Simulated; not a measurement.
Effect of the nuclear size on the rutherfordium ion Rf+, [Rn] 5f14 6d1 7s2. Calculated with a radial shooting solver on a logarithmic mesh with Libxc functionals: Dirac Kohn-Sham, LDA (Slater exchange, Perdew-Wang correlation), spin-unpolarised, spherical densities, finite nucleus; open shells are shared between the two j in proportion to 2j + 1; Fermi nuclear charge, rms radius 5.95 fm. The rms radius is varied about that value; shifts are against it.

rms radius (fm)  total energy shift (eV)  density at nucleus (e/bohr^3)  1s1/2 shift (meV)  2s1/2 shift (meV)  6s1/2 shift (meV)  6p1/2 shift (meV)  7s1/2 shift (meV)  6d5/2 shift (meV)  7p1/2 (empty) shift (meV)
4.9888                              -361                      1.958e+07            -134000             -25800              -96.4              -3.24              -8.47               5.42                       1.93
5.4055                              -207                      1.842e+07             -76700             -14800              -55.2              -1.87              -4.85               3.10                       1.10
5.9532                                 0                      1.711e+07              0.000              0.000              0.000              0.000              0.000              0.000                      0.000
6.4711                               200                      1.605e+07              74100              14300               53.3               1.84               4.68              -3.00                      -1.06
6.7807                               322                      1.549e+07             119000              23000               85.6               2.97               7.53              -4.82                      -1.70

Slopes of the eigenvalues against <r^2> in GHz/fm^2, as finite differences over the two radii next to the reference (eigenvalue slopes, not the field-shift constants of lines): 1s1/2 2880000, 2s1/2 556000, 6s1/2 2070, 6p1/2 70.8, 7s1/2 182, 6d5/2 -117, 7p1/2 (empty) -41.3.

Timing: 5 timed runs behind this needed 0.21 to 0.22 s of wall time each (median 0.21 s), on one thread (processor not recorded).
